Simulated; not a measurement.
Start from `C[N]([SiH3])[ZnH]` and change one atom or group to get `CN(C)[SiH3]`.

PBE0-D4/def2-TZVP geometries, multiplicity 1.

Scalar relativity is left out up to krypton.

```
                                        property  `C[N]([SiH3])[ZnH]`
            HOMO–LUMO gap (PBE0/def2-TZVPP) / eV                 6.13
               LUMO energy (PBE/def2-TZVPP) / eV                -1.24
           LUMO energy (ωB97M-V/def2-TZVPP) / eV                 0.89
             HOMO energy (B3LYP/def2-TZVPP) / eV                -6.41
size of the dipole moment (B3LYP/def2-TZVPP) / D                 1.18
           HOMO–LUMO gap (B3LYP/def2-TZVPP) / eV                 5.66
```

Task: What does the change do to each property? (Best estimate.)

Result: The calculation gave: 
```
                                        property  `CN(C)[SiH3]`  shift
            HOMO–LUMO gap (PBE0/def2-TZVPP) / eV           6.96   0.83
               LUMO energy (PBE/def2-TZVPP) / eV          -0.28   0.96
           LUMO energy (ωB97M-V/def2-TZVPP) / eV           2.16   1.27
             HOMO energy (B3LYP/def2-TZVPP) / eV          -6.19   0.22
size of the dipole moment (B3LYP/def2-TZVPP) / D           1.00  -0.18
           HOMO–LUMO gap (B3LYP/def2-TZVPP) / eV           6.52   0.86
```

With PBE0 the HOMO rises by 0.22 eV and the LUMO rises by 1.04 eV, so the gap widens by about 0.82 eV. PBE moves the HOMO by 0.30 eV and ωB97M-V by 0.21 eV. The zero-point energy changes by 84.7 kJ/mol with +6 modes. Dipoles are sizes alone; their direction can turn.

Positive LUMOs are unbound, so they and the gaps depend on the basis.

B3LYP here is the variant with VWN-RPA as its local correlation; programs differ in this.

Wall times of runs on species here (11 to 13 atoms): PBE0-D4/def2-TZVPP single point (2 runs), 1.9 to 2.3 s each; B97M-V/def2-TZVPP single point (2 runs), 4 to 4.3 s each; wB97M-V/def2-TZVPP single point (2 runs), 6.5 s each; PBE0-D4/def2-TZVP relaxation (2 runs), 14 to 25 s each; PBE0-D4/def2-TZVP vibrational analysis (2 runs), 85 to 97 s each. They ran on 4 threads of Intel Xeon 6985P-C or Intel Xeon Platinum 8581C. The hosts were shared, and the program was a development build.
